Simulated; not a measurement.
Reactions of `[ZnH][O][SiH2]Br`.

Isolated molecules relaxed with PBE0-D4/def2-TZVP; ΔE leaves out vibrations. CBS: MP2 limit from def2 TZ/QZ plus the TZ coupled-cluster correction, frozen cores. This one scheme is used for every species. Functionals use def2-TZVPP. B3LYP here is the variant with VWN-RPA as its local correlation; programs differ in this. For Br outer-core shells are correlated without core-valence functions, which leaves a few kJ/mol of doubt a bond. Scalar relativity is left out up to krypton. One conformer a species, not always the lowest.

```
                                                             reaction  ωB97X-V (kcal/mol)  HF/CBS(def2) (kcal/mol)  B3LYP-D4 (kcal/mol)
                   `[ZnH][O][SiH2]Br` + CH₄ → `C[SiH2][O][ZnH]` + HBr                28.1                     29.6                 28.2
                   `[ZnH][O][SiH2]Br` + H–F → `F[SiH2][O][ZnH]` + HBr               -11.6                    -15.9                -12.0
    `[ZnH][O][SiH2]Br` + `BCC1CO1` → `[ZnH][CH2]C1CO1` + `BO[SiH2]Br`                -7.6                     -4.0                 -8.7
          `[ZnH][O][SiH2]Br` + `BCCB` → `BC[CH2][ZnH]` + `BO[SiH2]Br`                -1.1                     -9.6                 -4.1
            `[ZnH][O][SiH2]Br` + `NCCO` → `OC[SiH2]Br` + `NC[O][ZnH]`                44.1                     51.2                 43.1
    `[ZnH][O][SiH2]Br` + `B[SiH2]F` → `B[SiH2]Br` + `F[SiH2][O][ZnH]`                -3.0                     -4.2                 -2.9
            `[ZnH][O][SiH2]Br` + `CCCl` → `ClC[SiH2]Br` + `C[O][ZnH]`                51.4                     56.4                 50.8
`[ZnH][O][SiH2]Br` + `FCO[SiH2]F` → `FCO[SiH2]Br` + `F[SiH2][O][ZnH]`                 0.2                      0.0                  0.0
          `[ZnH][O][SiH2]Br` + `C=CCF` → `C=C[SiH2]Br` + `FC[O][ZnH]`                32.0                     35.1                 32.4
                     `[ZnH][O][SiH2]Br` + H₂ → `[SiH3][O][ZnH]` + HBr                22.7                     19.0                 22.6
```

Task: Give the CCSD(T)/CBS values in the same order. (Estimate.)

Result: Computed: 28.9, -9.9, -7.6, 0.5, 46.5, -2.9, 53.4, 0.4, 33.8, 24.2 kcal/mol.

Largest T1 diagnostic: 0.017, for `C[O][ZnH]`.

Wall times of runs on species here (2 to 12 atoms): PBE0-D4/def2-TZVPP single point (26 runs), 0.05 to 7.5 s each on 2 to 4 threads, plus one NVIDIA H100 GPU for one of the runs; wB97X-V/def2-TZVPP single point (26 runs), 0.15 to 18 s each on 2 to 4 threads, plus one NVIDIA H100 GPU for one of the runs; PBE0-D4/def2-TZVP relaxation (26 runs), 0.15 to 79 s each on 2 to 4 threads, plus one NVIDIA H100 GPU for 2 of the runs; PBE0-D4/def2-TZVP vibrational analysis (19 runs), 0.15 s to 4.9 min each on 2 to 4 threads, plus one NVIDIA H100 GPU for one of the runs. They ran on various AMD EPYC, Arm Neoverse and Intel Xeon processors (where recorded). Some hosts and some GPUs were shared, and the program was a development build.
